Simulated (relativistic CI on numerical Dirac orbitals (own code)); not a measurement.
## Level scheme of Rg LXXVI

Calculated at this level of theory: Dirac-Coulomb-Breit CI, separate exchange-only KLI orbitals for each configuration, model QED, unscaled Slater integrals (own radial code, finite nucleus).

CI space (outside the closed core [Ar] 3d10): 4s2 4p6, 4s2 4p5 4d, 4s2 4p5 4f, 4s 4p6 4d, 4s 4p6 4f, 4s2 4p5 5s, 4s2 4p5 5p, 4p6 4d 4f, 4s2 4p5 5d, 4s 4p6 5s, 4s2 4p5 5f, 4s2 4p5 5g, 4s 4p6 5p, 4s2 4p5 6s, 4p6 4f 5s, 4s 4p6 5d, 4s2 4p5 6p, 4s 4p6 5f, 4s 4p6 5g, 4s2 4p5 6d, 4s2 4p5 6f, 4p6 4d2, 4p5 4d3, 4p5 4d2 4f, 4p5 4d2 5s, 4p5 4d2 5p, 4p6 4f2, 4p5 4d 4f2, 4p5 4f3, 4p5 4f2 5s, 4p5 4f2 5p, 4p6 4d 5s, 4p5 4d 4f 5s, 4p5 4d 5s2, 4p5 4d 5s 5p. Double excitations out of closed p, d and f shells are left out; levels of such configurations are missing from the list, as are those of other unlisted configurations, and high levels can miss mixing partners. These lack a partner that the ground configuration has and come out too high: 4s2 4p5 5d, 4s2 4p5 5f, 4s2 4p5 5g, 4s2 4p5 6s, 4s2 4p5 6p.

```tsv
No.	Configuration	Term	J	E (10³ cm⁻¹)	%	jj configuration (%)
1	4s2 4p6	1S	0	0.0	100	closed (100)
2	4s2 4p5 4d	3P°	0	2323.7	100	4p3/2^3 4d3/2 (100)
3	4s2 4p5 4d	3P°	1	2414.5	61	4p3/2^3 4d3/2 (99)
4	4s2 4p5 4d	3F°	3	2430.2	54	4p3/2^3 4d3/2 (100)
5	4s2 4p5 4d	3D°	2	2453.1	53	4p3/2^3 4d3/2 (100)
6	4s2 4p5 4d	3F°	4	3652.1	100	4p3/2^3 4d5/2 (100)
7	4s2 4p5 4d	1D°	2	3689.5	47	4p3/2^3 4d5/2 (100)
8	4s2 4p5 4d	3D°	3	3764.3	71	4p3/2^3 4d5/2 (100)
9	4s2 4p5 4d	1P°	1	4018.7	59	4p3/2^3 4d5/2 (99)
10	4s2 4p5 4f	3D	1	6428.8	100	4p3/2^3 4f5/2 (100)
11	4s2 4p5 4f	3G	4	6502.2	54	4p3/2^3 4f5/2 (100)
12	4s2 4p5 4f	3D	2	6515.5	53	4p3/2^3 4f5/2 (97)
13	4s2 4p5 4f	3F	3	6552.8	51	4p3/2^3 4f5/2 (100)
14	4s2 4p5 4f	3G	5	6877.4	100	4p3/2^3 4f7/2 (100)
15	4s2 4p5 4f	1F	3	6926.2	44	4p3/2^3 4f7/2 (100)
16	4s2 4p5 4f	3F	4	6976.3	71	4p3/2^3 4f7/2 (100)
17	4s2 4p5 4f	1D	2	6979.8	62	4p3/2^3 4f7/2 (97)
18	4s2 4p5 4d	3F°	2	9504.0	74	4p1/2 4p3/2^4 4d3/2 (100)
19	4s2 4p5 4d	3D°	1	9771.7	47	4p1/2 4p3/2^4 4d3/2 (100)
20	4s2 4p5 4d	3P°	2	10792.5	47	4p1/2 4p3/2^4 4d5/2 (100)
21	4s2 4p5 4d	3F°	3	10827.8	44	4p1/2 4p3/2^4 4d5/2 (100)
22	4s 4p6 4d	3D	1	11442.8	100	4s 4d3/2 (100)
23	4s 4p6 4d	3D	2	11496.7	66	4s 4d3/2 (99)
24	4s 4p6 4d	3D	3	12698.4	99	4s 4d5/2 (99)
25	4s 4p6 4d	1D	2	12817.1	66	4s 4d5/2 (99)
26	4s2 4p5 4f	3G	3	13594.1	73	4p1/2 4p3/2^4 4f5/2 (100)
27	4s2 4p5 4f	3F	2	13698.5	44	4p1/2 4p3/2^4 4f5/2 (99)
28	4s2 4p5 4f	3D	3	14024.5	53	4p1/2 4p3/2^4 4f7/2 (99)
29	4s2 4p5 4f	3G	4	14031.4	41	4p1/2 4p3/2^4 4f7/2 (100)
30	4s2 4p5 5s	3P°	2	15331.5	100	4p3/2^3 5s (100)
```

Energies count from the lowest computed level; ° marks odd parity. Filled j subshells are mostly left out of the jj labels.

The mean weight of the leading LS term, summed over parents, in these 30 levels is 68 %, and that of the leading jj configuration (from the same eigenvectors) 100 %, so jj coupling describes them better and the LS labels are nominal.

At this charge energies of transitions that change n are usually good to better than 1 %, and those within a shell (Δn = 0) to a few per cent.

LS names give the leading component of a level, which can be under half, so a name can repeat, a term be missing and a line seem to break the LS rules.

The run behind this took 7 s of wall time on one thread of Arm Neoverse N1. The host was shared with other jobs, which can slow a run.
